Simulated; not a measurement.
Nd III, configuration [Xe] 4f4 (the NIST ground configuration).

Method: Dirac Kohn-Sham, exchange-only B88, spin-unpolarised, spherical densities, finite nucleus; open shells fill j = l - 1/2 first; Fermi nuclear charge, rms radius 4.9123 fm; computed with a radial shooting solver on a logarithmic mesh with Libxc functionals.

Energy parts (hartree):
total: -9626.4980
kinetic: 10383.7125
electron-nucleus: -23498.2783
Hartree: 3708.5991
exchange: -220.5314

Orbitals (lengths in bohr, moments of r in powers of bohr; <r^-3> diverges for s and p1/2; r(90%) holds 90 % of the orbital's charge):
\begin{tabular}{lrrrrrr}
orbital & occ. & eigenvalue (hartree) & r(90%) & <r^-3> & <r> & small-component weight \\ \hline
1s1/2 & 2 & -1593.982 & 0.0426 & - & 0.02363 & 4.95e-02 \\
2s1/2 & 2 & -258.0572 & 0.156 & - & 0.1005 & 1.08e-02 \\
2p1/2 & 2 & -244.1906 & 0.139 & - & 0.08421 & 1.09e-02 \\
2p3/2 & 4 & -225.0708 & 0.147 & 7953 & 0.09062 & 1.02e-02 \\
3s1/2 & 2 & -56.30010 & 0.391 & - & 0.2660 & 3.35e-03 \\
3p1/2 & 2 & -50.37367 & 0.384 & - & 0.2556 & 3.30e-03 \\
3p3/2 & 4 & -46.55758 & 0.402 & 1633 & 0.2681 & 3.10e-03 \\
3d3/2 & 4 & -36.22670 & 0.374 & 270.3 & 0.2394 & 2.98e-03 \\
3d5/2 & 6 & -35.40164 & 0.380 & 244.0 & 0.2433 & 2.93e-03 \\
4s1/2 & 2 & -11.52607 & 0.873 & - & 0.6074 & 1.04e-03 \\
4p1/2 & 2 & -9.28985 & 0.908 & - & 0.6239 & 9.74e-04 \\
4p3/2 & 4 & -8.46185 & 0.949 & 355.2 & 0.6522 & 9.08e-04 \\
4d3/2 & 4 & -4.78601 & 1.06 & 48.96 & 0.7018 & 7.55e-04 \\
4d5/2 & 6 & -4.63985 & 1.07 & 43.70 & 0.7120 & 7.37e-04 \\
5s1/2 & 2 & -1.91552 & 2.12 & - & 1.473 & 2.20e-04 \\
5p1/2 & 2 & -1.31940 & 2.43 & - & 1.661 & 1.73e-04 \\
5p3/2 & 4 & -1.20746 & 2.56 & 47.45 & 1.749 & 1.57e-04 \\
4f5/2 & 4 & -0.49520 & 1.94 & 4.975 & 1.090 & 3.72e-04 \\
4f7/2 & 0 & -0.48034 & 1.97 & 4.802 & 1.108 & 3.64e-04 \\
6s1/2 & 0 & -0.47214 & 5.36 & - & 3.743 & 3.82e-05 \\
5d3/2 & 0 & -0.47097 & 4.07 & 3.005 & 2.646 & 6.74e-05 \\
5d5/2 & 0 & -0.46221 & 4.14 & 2.649 & 2.692 & 6.51e-05 \\
6p1/2 & 0 & -0.35130 & 6.43 & - & 4.468 & 2.78e-05 \\
6p3/2 & 0 & -0.33643 & 6.68 & 6.442 & 4.650 & 2.61e-05 \\
\end{tabular}

The highest occupied level is 4f5/2 at -13.475 eV. The density falls to 0.001 e/bohr^3 at r = 3.63 bohr. Summed over all electrons, <r^2> = 42.42 bohr^2, which gives a Langevin (diamagnetic) susceptibility term of -33.6 x 10^-6 cm^3/mol. The electron density at the nucleus is 4.538e+05 e/bohr^3. For comparison, the ionisation energy in NIST's Atomic Spectra Database is 22.09 eV (semi-empirical). In exact Kohn-Sham theory the highest level is minus the ionisation energy, but local and semilocal functionals leave it too shallow, through self-interaction and a potential that decays too fast; potentials with the right tail come closer.

Beside tabulated values, note that spin-unpolarised runs miss the spin-polarisation part of the exchange energy of open shells.

Run time: the calculation behind this took 0.18 s of wall time on one thread (processor not recorded).
